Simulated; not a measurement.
A set of 12 reactions (ligand exchange), with CCSD(T)/CBS values in kJ/mol:

```
                                                                          reaction      ΔE
                                       `[F][AlH][SH]` + HBr → `[F][AlH][Br]` + H₂S   -48.5
                       `NC#C[SiH3]` + `N[SiH](O)Cl` → `N[SiH](Cl)O[SiH3]` + `C#CN`   -58.5
                           `[SH][Al]([Br])[Br]` + H₂S → `[SH][Al]([SH])[Br]` + HBr    49.2
                        `[NH2][AlH][AlH2]` + `NCS` → `NC[S][AlH2]` + `[NH2][AlH2]`  -117.1
                 `[CH3][AlH][BH]S` + `[NH2][AlH2]` → `[CH3][AlH][NH][AlH2]` + `BS`  -124.8
`[CH3][In]([NH2])[O][SiH3]` + `O[Si]Br` → `[SiH3]O[Si]Br` + `[CH3][In]([NH2])[OH]`    13.9
                                 `BB1OC1F` + `CN[SiH2]N` → `BN[SiH2]NC` + `FC1BO1`  -143.4
                                           `BN(B)C` + `C=C=CN` → `BNC=C=C` + `BNC`   -56.8
                        `S[SiH2][SiH2][GeH3]` + HCl → `Cl[SiH2][GeH3]` + `[SiH3]S`   -78.7
 `S[SiH2][SiH2][GeH3]` + `O[SiH](Cl)Cl` → `Cl[SiH](Cl)[O][GeH3]` + `[SiH3][SiH2]S`   -15.5
                                     `CB[SiH2]BC` + `O=CO` → `CBOC=O` + `CB[SiH3]`  -125.4
                            `O[SiH2][SiH2]CCl` + CH₃OH → `CO[SiH2][SiH2]O` + `CCl`   -90.3
```

Isolated molecules relaxed with PBE0-D4/def2-TZVP; ΔE leaves out vibrations. CCSD(T)/CBS adds triple-zeta CCSD(T) − MP2 to the extrapolated MP2 energy (def2 sets, frozen cores). This one scheme is used for every species. Functionals use def2-TZVPP. B3LYP here is the variant with VWN-RPA as its local correlation; programs differ in this. def2 core potentials past Kr. For Br, Ge, In outer-core shells are correlated without core-valence functions, which leaves a few kJ/mol of doubt a bond. Scalar relativity is left out up to krypton. Each species was taken in one conformer, which may not be the lowest.

(1) Give the mean, mean absolute and largest difference (level minus CCSD(T)/CBS, kJ/mol) for: PBE-D4, PBE0-D4, B2PLYP, PBE, B3LYP, MP2/def2-TZVPP, SCS-MP2/def2-TZVPP, CCSD/def2-TZVPP, CCSD(T)/def2-TZVPP, HF/def2-QZVPP, MP2/def2-QZVPP, HF/CBS(def2), MP2/CBS(def2), CCSD/CBS(def2). (An estimate is asked.)

The largest T1 diagnostic in the set is 0.016, for `BB1OC1F` (customary mark 0.02).

CCSD(T)/CBS is a level of theory with its own doubt, and the functionals carry their triple-zeta basis error, so these figures describe this set and don't rank the functionals.

Answers

(1) The program gave:
```csv
level,mean,mean absolute,largest
PBE-D4,8.6,11.3,19.8
PBE0-D4,6.1,7.4,12.5
B2PLYP,-3.0,3.6,-8.6
PBE,8.4,11.0,19.7
B3LYP,-1.5,4.2,-9.9
MP2/def2-TZVPP,-3.5,4.2,-10.4
SCS-MP2/def2-TZVPP,-4.9,5.3,-15.1
CCSD/def2-TZVPP,-1.2,2.5,-7.5
CCSD(T)/def2-TZVPP,-0.4,2.1,-4.7
HF/def2-QZVPP,-10.0,14.0,-33.0
MP2/def2-QZVPP,-3.5,4.1,-12.3
HF/CBS(def2),-10.1,14.1,-33.3
MP2/CBS(def2),-3.1,3.9,-13.8
CCSD/CBS(def2),-0.9,2.1,-4.0
```

Wall times of runs on species here (2 to 15 atoms): PBE-D4/def2-TZVPP single point (44 runs), 0.2 to 8.5 s each on 2 to 4 threads, plus one NVIDIA H100 GPU for 3 of the runs; MP2/def2-QZVPP single point (32 runs), 2.8 to 44 s each on 2 to 4 threads, plus one NVIDIA H100 GPU for 3 of the runs; CCSD(T)/def2-TZVPP single point (44 runs), 0.25 s to 13 min each on 2 to 4 threads, plus one NVIDIA H100 GPU for 5 of the runs; PBE0-D4/def2-TZVP vibrational analysis (39 runs), 1.5 s to 3.6 min each on 2 to 4 threads, plus one NVIDIA H100 GPU for 2 of the runs. They ran on various AMD EPYC, Arm Neoverse and Intel Xeon processors (where recorded). Some hosts and some GPUs were shared, so the times are rough. The program was a development build.
